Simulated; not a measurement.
Values are calculated unless marked as measured or tabulated.
Lr3+, configuration [Rn] 5f13 7s1 (not the ground configuration).

Code: a radial shooting solver on a logarithmic mesh with Libxc functionals. Model: Dirac Kohn-Sham, PBE, spin-unpolarised, spherical densities, finite nucleus; open shells are shared between the two j in proportion to 2j + 1; Fermi nuclear charge, rms radius 5.95 fm (estimated from 0.836 A^(1/3) + 0.57 fm).

Energy parts (hartree):
| part | energy |
|---|---|
| total | -37724.4505 |
| kinetic | 49649.1646 |
| electron-nucleus | -100485.1402 |
| Hartree | 13704.7430 |
| exchange-correlation | -593.2179 |

Orbitals (lengths in bohr, moments of r in powers of bohr; <r^-3> diverges for s and p1/2; r(max) is where P^2 peaks):
1s1/2: occ. 2; eigenvalue (hartree) -5633.126; <r^2> 0.0001871; <r^4> 1.047e-07; r(max) 0.006496
2s1/2: occ. 2; eigenvalue (hartree) -1101.469; <r^2> 0.002700; <r^4> 0.00001332; r(max) 0.04045
2p1/2: occ. 2; eigenvalue (hartree) -1068.483; <r^2> 0.001800; <r^4> 7.271e-06; r(max) 0.02771
2p3/2: occ. 4; eigenvalue (hartree) -817.4860; <r^2> 0.002953; <r^-3> 53710; <r^4> 0.00001720; r(max) 0.03820
3s1/2: occ. 2; eigenvalue (hartree) -288.5668; <r^2> 0.01760; <r^4> 0.0004737; r(max) 0.1151
3p1/2: occ. 2; eigenvalue (hartree) -272.9679; <r^2> 0.01557; <r^4> 0.0003909; r(max) 0.1056
3p3/2: occ. 4; eigenvalue (hartree) -213.4571; <r^2> 0.02157; <r^-3> 14020; <r^4> 0.0007288; r(max) 0.1261
3d3/2: occ. 4; eigenvalue (hartree) -188.9638; <r^2> 0.01594; <r^-3> 2523; <r^4> 0.0004475; r(max) 0.09607
3d5/2: occ. 6; eigenvalue (hartree) -177.8100; <r^2> 0.01750; <r^-3> 1800; <r^4> 0.0005293; r(max) 0.1013
4s1/2: occ. 2; eigenvalue (hartree) -79.03862; <r^2> 0.07984; <r^4> 0.009119; r(max) 0.2550
4p1/2: occ. 2; eigenvalue (hartree) -71.66379; <r^2> 0.07835; <r^4> 0.008985; r(max) 0.2498
4p3/2: occ. 4; eigenvalue (hartree) -55.29523; <r^2> 0.1035; <r^-3> 3936; <r^4> 0.01551; r(max) 0.2882
4d3/2: occ. 4; eigenvalue (hartree) -43.69936; <r^2> 0.1000; <r^-3> 681.3; <r^4> 0.01527; r(max) 0.2746
4d5/2: occ. 6; eigenvalue (hartree) -40.84715; <r^2> 0.1075; <r^-3> 470.9; <r^4> 0.01757; r(max) 0.2850
4f5/2: occ. 6; eigenvalue (hartree) -25.56970; <r^2> 0.09569; <r^-3> 123.9; <r^4> 0.01574; r(max) 0.2364
4f7/2: occ. 8; eigenvalue (hartree) -24.76349; <r^2> 0.09910; <r^-3> 114.0; <r^4> 0.01681; r(max) 0.2409
5s1/2: occ. 2; eigenvalue (hartree) -19.43621; <r^2> 0.3214; <r^4> 0.1441; r(max) 0.5156
5p1/2: occ. 2; eigenvalue (hartree) -16.32040; <r^2> 0.3398; <r^4> 0.1636; r(max) 0.5243
5p3/2: occ. 4; eigenvalue (hartree) -11.96864; <r^2> 0.4491; <r^-3> 1039; <r^4> 0.2865; r(max) 0.5996
5d3/2: occ. 4; eigenvalue (hartree) -7.41276; <r^2> 0.5334; <r^-3> 156.2; <r^4> 0.4248; r(max) 0.6304
5d5/2: occ. 6; eigenvalue (hartree) -6.77376; <r^2> 0.5771; <r^-3> 105.6; <r^4> 0.4985; r(max) 0.6535
5f5/2: occ. 5.57143; eigenvalue (hartree) -1.69283; <r^2> 1.065; <r^-3> 16.52; <r^4> 2.177; r(max) 0.7517
5f7/2: occ. 7.42857; eigenvalue (hartree) -1.59040; <r^2> 1.131; <r^-3> 14.75; <r^4> 2.484; r(max) 0.7674
6s1/2: occ. 2; eigenvalue (hartree) -3.76052; <r^2> 1.507; <r^4> 3.243; r(max) 1.069
6p1/2: occ. 2; eigenvalue (hartree) -2.78809; <r^2> 1.823; <r^4> 4.879; r(max) 1.147
6p3/2: occ. 4; eigenvalue (hartree) -2.06128; <r^2> 2.599; <r^-3> 162.0; <r^4> 9.976; r(max) 1.355
6d3/2: occ. 0; eigenvalue (hartree) -1.01482; <r^2> 4.952; <r^-3> 13.49; <r^4> 39.07; r(max) 1.745
6d5/2: occ. 0; eigenvalue (hartree) -0.96111; <r^2> 5.448; <r^-3> 8.796; <r^4> 47.05; r(max) 1.835
6f5/2: occ. 0; eigenvalue (hartree) -0.37465; <r^2> 22.29; <r^-3> 0.3981; <r^4> 749.2; r(max) 3.942
6f7/2: occ. 0; eigenvalue (hartree) -0.37216; <r^2> 22.70; <r^-3> 0.3886; <r^4> 774.7; r(max) 3.987
7s1/2: occ. 1; eigenvalue (hartree) -1.01372; <r^2> 8.367; <r^4> 98.69; r(max) 2.509
7p1/2: occ. 0; eigenvalue (hartree) -0.79210; <r^2> 11.09; <r^4> 173.9; r(max) 2.879
7p3/2: occ. 0; eigenvalue (hartree) -0.67883; <r^2> 14.52; <r^-3> 27.55; <r^4> 293.9; r(max) 3.357

The highest occupied level is 7s1/2 at -27.585 eV. The configuration is held as typed, so some empty levels lie below it. Summed over all electrons, <r^2> = 51.96 bohr^2, which gives a Langevin (diamagnetic) susceptibility term of -41.1 x 10^-6 cm^3/mol. The electron density at the nucleus is 1.574e+07 e/bohr^3.

Run on one thread of a shared host, so times are rough (Arm Neoverse V2): 0.21 s of CPU time, 0.21 s wall, 15 iterations on 2297 mesh points.
